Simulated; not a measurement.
The numbers below are computed, except where a source is named.
Species: Sg XVIII. Configuration: [Xe] 4f14 5d10 5f(5/2: 6, 7/2: 2) 6s1 6p(1/2: 2, 3/2: 0) (not the ground configuration). Level of theory: Dirac Kohn-Sham, relativistic LDA (MacDonald-Vosko exchange, VWN5 correlation), spin-unpolarised, spherical densities, finite nucleus; Fermi nuclear charge, rms radius 5.97 fm (estimated from 0.836 A^(1/3) + 0.57 fm) (a radial shooting solver on a logarithmic mesh with Libxc functionals).

Normalised radial functions P(r) = r R(r) (large component), r in bohr:

r	5p3/2	6s1/2
0.0009576	0.0052	0.1320
0.001277	0.0087	0.1515
0.00169	0.0143	0.1702
0.002236	0.0233	0.1866
0.002958	0.0375	0.1978
0.003946	0.0604	0.1991
0.005221	0.0943	0.1845
0.006908	0.1438	0.1474
0.009213	0.2145	0.0795
0.01219	0.3020	-0.0165
0.01613	0.3987	-0.1322
0.02151	0.4799	-0.2419
0.02846	0.4908	-0.2881
0.03766	0.3693	-0.2164
0.04983	0.0727	-0.0045
0.06646	-0.3547	0.2759
0.08794	-0.6584	0.3998
0.1164	-0.5279	0.1752
0.1552	0.1544	-0.3189
0.2053	0.8553	-0.5413
0.2717	0.7765	-0.0897
0.3624	-0.2992	0.6438
0.4794	-1.3761	0.6179
0.6344	-1.5127	-0.3336
0.8394	-0.8855	-1.1916
1.119	-0.2780	-1.1191
1.481	-0.0455	-0.5131
1.96	-0.0032	-0.1125
2.614	-0.0001	-0.0093
3.459	0.0000	-0.0003

5p3/2: eigenvalue -676.86 eV, 3 radial nodes at r = 0.0525, 0.147, 0.339 bohr, <r> = 0.592 bohr, 90 % of the charge inside 0.837 bohr. 6s1/2: eigenvalue -393.05 eV, 5 radial nodes at r = 0.0117, 0.0501, 0.130, 0.281, 0.583 bohr, <r> = 0.966 bohr, 90 % of the charge inside 1.34 bohr.

The calculation behind this took 0.24 s (wall time) on one thread (processor not recorded).
